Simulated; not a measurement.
Results of a calculation; reference values are marked as such.
Task: Bk70+, 27 electrons, occupied as [Ar] 3d9. Level of theory: non-relativistic Kohn-Sham, TPSS, spin-polarised, spherical densities, point nucleus; open shells are filled with parallel spins first (spin-orbit coupling, left out, can overturn this in heavy ions); meta-GGA in the generalised Kohn-Sham scheme; relativity is left out, which matters for an element this heavy (a radial shooting solver on a logarithmic mesh with Libxc functionals). Some entries of the table are withheld. Estimate them.

| orbital | occ. | eigenvalue (hartree) | <r^2> (bohr^2) | <1/r> (bohr^-1) |
|---|---|---|---|---|
| 1s down | 1 | -4298.392 | 0.0003241 | 96.47 |
| 1s up | 1 | -4298.391 | 0.0003241 | 96.47 |
| 2s up | 1 | -894.0311 | 0.004922 | 23.01 |
| 2s down | 1 | -893.7997 | 0.004920 | 23.01 |
| 2p up | 3 | -872.6742 | 0.003607 | 23.04 |
| 2p down | 3 | -872.5091 | 0.003606 | 23.04 |
| 3s up | 1 | -344.1867 | 0.02776 | 9.404 |
| 3s down | 1 | -343.9823 | 0.02778 | 9.399 |
| 3p up | 3 | -334.3314 | 0.02511 | 9.359 |
| 3p down | 3 | -334.0996 | 0.02513 | 9.353 |
| 3d up | 5 | -316.7627 | (1) | (2) |
| 3d down | 4 | -316.4470 | (3) | (4) |

Result: 
(1) 3d up <r^2> (bohr^2): 0.01869
(2) 3d up <1/r> (bohr^-1): 9.276
(3) 3d down <r^2> (bohr^2): 0.01871
(4) 3d down <1/r> (bohr^-1): 9.272

The calculation behind this took 0.11 s of wall time on one thread (processor not recorded).
